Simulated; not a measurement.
Results of a calculation; reference values are marked as such.
All-electron atom: Tl3+ in [Xe] 4f14 5d10. Level of theory: Dirac Kohn-Sham, PBE, spin-unpolarised, spherical densities, finite nucleus; Fermi nuclear charge, rms radius 5.4759 fm (a radial shooting solver on a logarithmic mesh with Libxc functionals).

Radial electron density D(r) = 4 pi r^2 rho(r):

```
   r/bohr * D(r) (the largest magnitude, 152, reaches the edge; | marks zero)
 0.002549 |              *
  0.00292 |                 *
 0.003372 |                    *
 0.003895 |                       *
 0.004462 |                           *
 0.005153 |                              *
 0.005951 |                                  *
 0.006818 |                                     *
 0.007874 |                                       *
 0.009094 |                                         *
  0.01042 |                                          *
  0.01203 |                                          *
   0.0139 |                                         *
  0.01592 |                                       *
  0.01839 |                                      *
  0.02123 |                                     *
  0.02433 |                                      *
   0.0281 |                                        *
  0.03245 |                                            *
  0.03717 |                                                *
  0.04293 |                                                    *
  0.04958 |                                                      *
   0.0568 |                                                     *
   0.0656 |                                                 *
  0.07576 |                                             *
   0.0868 |                                           *
   0.1002 |                                            *
   0.1158 |                                               *
   0.1326 |                                                  *
   0.1532 |                                                 *
   0.1769 |                                           *
   0.2027 |                                   *
   0.2341 |                             *
   0.2703 |                            *
   0.3097 |                               *
   0.3577 |                                 *
   0.4131 |                               *
   0.4732 |                         *
   0.5465 |                 *
   0.6312 |            *
   0.7231 |         *
   0.8351 |        *
   0.9645 |       *
    1.105 |      *
    1.276 |    *
    1.474 |  *
    1.689 | *
     1.95 |*
    2.252 |*
     2.58 *
     2.98 *
    3.441 *
    3.943 *
    4.553 *
```

D(r) has 4 maxima, at r = 0.0109, 0.0504, 0.139, 0.361 bohr, and minima at 0.0216, 0.0896, 0.256 bohr, inside which lie 2.03, 11.05, 30.08 electrons.

Run time: the run behind this needed 0.14 s of wall time on one thread (processor not recorded).
